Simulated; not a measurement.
Problem. Charge is removed step by step from the 4d3/2 level of Mo5+, starting from [Kr] 4d(3/2: 1, 5/2: 0). All-electron calculation, Dirac Kohn-Sham, PBE, spin-unpolarised, spherical densities, point nucleus. Program: a radial shooting solver on a logarithmic mesh with Libxc functionals. At the starting occupation the eigenvalue is -60.996 eV. Estimate the energy to remove one whole electron from this level, the eigenvalue at the end, and how far E(n) bends from a straight line.

Solution. Delta-SCF 68.681 eV; final eigenvalue -76.517 eV; the deviation from the straight line is -1.940 eV at 0.5 electron removed, the largest on the grid computed. Slater's transition state (half an electron removed) gives 68.643 eV. Integrating minus the eigenvalue over the occupation (Janak's theorem) gives 68.681 eV. The mean slope of the eigenvalue, de/dn, is 15.5 eV per electron. Ionisation energy of Mo5+ in the NIST Atomic Spectra Database: 68.827 eV (measured).

Beside tabulated values, note that spin-unpolarised runs miss the spin-polarisation part of the exchange energy of open shells.

Time and hardware: 5 timed runs behind this needed 0.1 to 0.13 s of wall time each (median 0.11 s), on one thread (processor not recorded).
